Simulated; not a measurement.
Molecule: HgBr2, net charge 0, singlet state. SMILES: [Br][Hg][Br]
Geometry from a B3LYP-D3(BJ)/def2-TZVP optimisation:
```xyz
3

Hg     0.0000     0.0000     0.0000
Br     0.0000     0.0000     2.4249
Br     0.0000     0.0000    -2.4249
```
Charge 0, spin multiplicity 1.

Wanted: atomisation energy, in kcal/mol. Conventions: no dispersion term unless named; LANL2DZ with its own core potentials from Na on; atomisation electronic, to ground-state atoms; no spin-orbit coupling; UHF or UKS for open shells; def2 sets with scalar-relativistic core potentials past Kr. Ab initio and DFT rows: single points at B3LYP-D3(BJ) geometries.

```
species       coefficient  E at B3LYP/LANL2DZ, Eh  E at PBE0/def2-TZVPD, Eh
------------  -----------  -------------------------------  ---------------------------------
[Br][Hg][Br]           -1                        -69.15206                        -5301.29004
Br atom                +2                        -13.13045                        -2573.81224
Hg atom                +1                        -42.78447                         -153.51485
```

 1 Eh = 627.5095 kcal/mol.

Question: Work the quantity out at each level.

Answer: 
- B3LYP/LANL2DZ: the sum of coefficient times E is 0.10669 Eh, or 66.95 kcal/mol. Result: 66.9 kcal/mol.
- PBE0/def2-TZVPD: the sum of coefficient times E is 0.15071 Eh, or 94.57 kcal/mol. Result: 94.6 kcal/mol.
